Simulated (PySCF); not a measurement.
These 2 structures share the formula C8H18GaN. Computed with PBE0-D3(BJ)/def2-SVP geometry optimisation, gas phase in PySCF 2.14.0. One conformer each; no zero-point energy, no entropy. No frequencies were run at this level. Point groups hold within 0.08 Å.

Question: Order them by energy at this level, lowest first, and give relative energies in kJ/mol.
A. Ga(NCMe)Et3 (`CC#[N]->[Ga]([CH2]C)([CH2]C)[CH2]C`)
B. `[CH2:1]=[CH:2][CH2:3][C@@H:4]1[CH2:5][CH2:6][GaH2-:7][N+:8]1([CH3:9])[CH3:10]` with C1–C2–C3–C4 119°, C2–C3–C4–C5 -72°, C3–C4–C5–C6 176°, C4–C5–C6–Ga7 38°, C5–C6–Ga7–N8 -12°, C6–Ga7–N8–C9 104°

Answer: A (0.0), B (24.5).

```tsv
SMILES	E (Eh)	E rel (kJ/mol)	dipole (D)	point group	A, B, C (MHz)
CC#[N]->[Ga]([CH2]C)([CH2]C)[CH2]C	-2294.08562	0.0	6.72	near C3	844.2, 661.1, 658.8
C=CC[C@@H]1C[CH2][GaH2-][N+]1(C)C	-2294.07630	24.5	4.18	C1	1695, 572.4, 487.7
```

Run times: of two timed runs behind this (PBE0-D3(BJ)/def2-SVP geometry optimisation; inputs of 28 atoms), the shorter needed 3.2 min of wall time and the longer 12 min, on 1 to 2 threads of Arm Neoverse N1 or Intel Xeon 6975P-C. The hosts were shared, so the times are rough.
